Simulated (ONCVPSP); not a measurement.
**LDA (Perdew-Zunger) ONCV dataset for Dy, scalar-relativistic all-electron reference.**

ONCVPSP 4.0.1 was run on this input:

```
# ATOM AND REFERENCE CONFIGURATION
# atsym  z   nc   nv     iexc    psfile
  Dy 66.00    8    5        3      upf
#
#   n    l    f
    1    0    2.00
    2    0    2.00
    2    1    6.00
    3    0    2.00
    3    1    6.00
    3    2   10.00
    4    0    2.00
    4    1    6.00
    4    2   10.00
    4    3   10.00
    5    0    2.00
    5    1    6.00
    6    0    2.00
#
# PSEUDOPOTENTIAL AND OPTIMIZATION
# lmax
    3
#
#   l,   rc,      ep,       ncon, nbas, qcut
    0    0.60    0.00    4    7   25.30
    1    2.00    0.00    3    6    5.40
    2    0.70    0.00    4    7   14.40
    3    1.30    0.00    4    9   15.10
#
# LOCAL POTENTIAL
# lloc, lpopt,  rc(5),   dvloc0
    4    5    0.40    3.00
#
# VANDERBILT-KLEINMAN-BYLANDER PROJECTORs
# l, nproj, debl
    0    3    1.80
    1    1    1.70
    2    2    3.00
    3    2    1.60
#
# MODEL CORE CHARGE
# icmod, fcfact, rcfact
    0    0.00    0.00
#
# LOG DERIVATIVE ANALYSIS
# epsh1, epsh2, depsh
   -7.00    5.00    0.04
#
# OUTPUT GRID
# rlmax, drl
    6.00    0.01
#
# TEST CONFIGURATIONS
# ncnf
    4
# nvcnf
#   n    l    f
    5
    4    2   10.00
    4    3   10.00
    5    0    2.00
    5    1    6.00
    6    0    1.00
#
    5
    4    2   10.00
    4    3   10.00
    5    0    2.00
    5    1    6.00
    6    0    0.00
#
    5
    4    2   10.00
    4    3    9.00
    5    0    2.00
    5    1    6.00
    6    0    0.00
#
    5
    4    2   10.00
    4    3   11.00
    5    0    2.00
    5    1    6.00
    6    0    0.00
#
```

Command:

```bash
oncvpsp.x < Dy.dat > Dy.out
```

Resulting log (shortened: citation, most of the input echo, consistency checks and plot data are left out):

```
ONCVPSP  (Optimized Norm-Conservinng Vanderbilt PSeudopotential)
scalar-relativistic version 4.0.1

sratom123: lschfb convergence ERROR n,l,iter=   4   3   4
```

The run stopped because the all-electron bound-state solver failed for one shell.

The run took about 0.05 s on one core of a shared server CPU.
